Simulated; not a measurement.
Basis sets compared for Ag(CO)(vinyl) (C3H3AgO). Charge 0, multiplicity 1. Geometry r2SCAN-D4/def2-SVP. The program on 4 threads of Arm Neoverse V2 on a shared host; times are rough, and most runs start from earlier orbitals.

```csv
atom,x (Å),y (Å),z (Å)
Ag1,0.8356,-0.3857,0.7092
C2,1.6753,-1.4341,2.2024
O3,2.1291,-2.0306,3.0545
C4,-0.0441,0.6782,-0.8007
C5,-1.3434,0.6166,-1.1513
H6,0.5727,1.3703,-1.3977
H7,-2.0673,-0.0314,-0.6404
H8,-1.7581,1.2166,-1.9761
```

In the def2 sets Ag takes a core potential; there is no spin–orbit coupling.

Binding counts from free atoms (Ag doublet, C triplet, O triplet, H doublet) in the same basis, without a counterpoise term.

| level | functions | energy (Eh) | HOMO (eV) | LUMO (eV) | binding per atom (eV) | wall time |
| --- | --- | --- | --- | --- | --- | --- |
| PBE-D4/def2-SVP | 102 | -337.9068 | -5.44 | -3.23 | 4.41 | 0.7 s |
| PBE-D4/def2-TZVP | 182 | -338.1655 | -5.55 | -3.26 | 4.37 | 1.2 s |
| r2SCAN-D4/def2-TZVP | 182 | -338.3178 | -5.69 | -3.10 | 4.23 | 2.5 s |
| PBE0-D4/def2-SVP | 102 | -337.8845 | -6.43 | -2.31 | 4.24 | 0.8 s |
| PBE0-D4/def2-TZVP (with forces) | 182 | -338.1400 | -6.52 | -2.32 | 4.20 | 2.2 s |

(1) Estimate the rows for PBE-D4/def2-TZVPD, r2SCAN-D4/def2-TZVPD, PBE0-D4/def2-TZVPD.

Answers

(1) 
```
               level  functions  energy (Eh)  HOMO (eV)  LUMO (eV)  binding per atom (eV)  wall time
   PBE-D4/def2-TZVPD        218    -338.1668      -5.57      -3.28                   4.37      1.8 s
r2SCAN-D4/def2-TZVPD        218    -338.3188      -5.71      -3.12                   4.23      3.4 s
  PBE0-D4/def2-TZVPD        218    -338.1410      -6.53      -2.34                   4.20      2.1 s
```
